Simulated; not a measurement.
Values are calculated unless marked as measured or tabulated.
Species: Ar+. Configuration: [Ne] 3s1 3p5 4p1 (not the ground configuration).

Code: a radial shooting solver on a logarithmic mesh with Libxc functionals. Model: scalar-relativistic Kohn-Sham, exchange-only PBE, spin-unpolarised, spherical densities, finite nucleus; Fermi nuclear charge, rms radius 3.4274 fm.

Energy parts (eV):
total: -14332.160
kinetic: 14423.612
electron-nucleus: -33880.183
Hartree: 5923.141
exchange: -798.730

Orbitals (lengths in bohr, moments of r in powers of bohr; <r^-3> diverges for s and p1/2; r(max) is where P^2 peaks; r(90%) holds 90 % of the orbital's charge):
orbital  occ.  eigenvalue (eV)  <r^-3>  r(90%)     <r^2>   r(max)
1s          2        -3145.226       -   0.153  0.009887  0.05606
2s          2        -320.1906       -   0.646    0.2033   0.3385
2p          6        -253.2647   127.1   0.623    0.1760   0.2806
3s          1         -43.5413       -    1.99     2.040    1.147
3p          5         -28.4663   12.75    2.27     2.561    1.227
4p          1          -5.6492   1.318    7.08     25.98    4.161

The highest occupied level is 4p at -5.649 eV. The electron density at the nucleus is 4339 e/bohr^3 (large components only). Summed over all electrons, <r^2> = 42.31 bohr^2, which gives a Langevin (diamagnetic) susceptibility term of -33.5 x 10^-6 cm^3/mol. The density falls to 0.001 e/bohr^3 at r = 4.55 bohr.

The run behind this took 0.08 s on one thread (processor not recorded).
